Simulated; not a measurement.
The numbers below are computed, except where a source is named.
Ra54+, configuration [Ar] 3d10 4s2 4p4.

Level of theory: scalar-relativistic Kohn-Sham, BLYP, spin-polarised, spherical densities, finite nucleus; open shells are filled with parallel spins first (spin-orbit coupling, left out, can overturn this in heavy ions); Fermi nuclear charge, rms radius 5.7211 fm (a radial shooting solver on a logarithmic mesh with Libxc functionals).

Energy parts (eV):
| part | energy |
|---|---|
| total | -617965.70 |
| kinetic | 722616.87 |
| electron-nucleus | -1442943.57 |
| Hartree | 111020.76 |
| exchange-correlation | -8659.75 |

Orbitals (lengths in bohr, moments of r in powers of bohr; r(max) is where P^2 peaks):
| orbital | occ. | eigenvalue (eV) | r(max) | <r^2> | <r^4> |
|---|---|---|---|---|---|
| 1s up | 1 | -107141.6 | 0.008785 | 0.0002963 | 2.474e-07 |
| 1s down | 1 | -107138.9 | 0.008785 | 0.0002963 | 2.474e-07 |
| 2s up | 1 | -22125.58 | 0.05163 | 0.004440 | 0.00003437 |
| 2s down | 1 | -22124.08 | 0.05163 | 0.004440 | 0.00003437 |
| 2p up | 3 | -19126.70 | 0.04360 | 0.003880 | 0.00002994 |
| 2p down | 3 | -19124.43 | 0.04360 | 0.003880 | 0.00002994 |
| 3s up | 1 | -7602.188 | 0.1448 | 0.02766 | 0.001142 |
| 3s down | 1 | -7599.848 | 0.1448 | 0.02765 | 0.001140 |
| 3p up | 3 | -6751.909 | 0.1460 | 0.02888 | 0.001288 |
| 3p down | 3 | -6749.267 | 0.1460 | 0.02887 | 0.001285 |
| 3d up | 5 | -5991.897 | 0.1186 | 0.02365 | 0.0009535 |
| 3d down | 5 | -5989.439 | 0.1187 | 0.02364 | 0.0009514 |
| 4s up | 1 | -3658.969 | 0.3060 | 0.1077 | 0.01604 |
| 4s down | 1 | -3647.615 | 0.3058 | 0.1076 | 0.01605 |
| 4p up | 3 | -3340.684 | 0.3185 | 0.1168 | 0.01910 |
| 4p down | 1 | -3329.248 | 0.3183 | 0.1168 | 0.01912 |
| 4d up | 0 | -3038.592 | 0.3112 | 0.1149 | 0.01911 |
| 4d down | 0 | -3027.811 | 0.3108 | 0.1148 | 0.01913 |
| 5s up | 0 | -2147.808 | 0.5402 | 0.3063 | 0.1255 |
| 5s down | 0 | -2142.917 | 0.5410 | 0.3080 | 0.1268 |

The highest occupied level is 4p down at -3329.2 eV. Summed over all electrons, <r^2> = 1.180 bohr^2, which gives a Langevin (diamagnetic) susceptibility term of -0.935 x 10^-6 cm^3/mol. Spin moment in Bohr magnetons: 2.

Time and hardware: the run behind this took 0.19 s of wall time on one thread (processor not recorded).
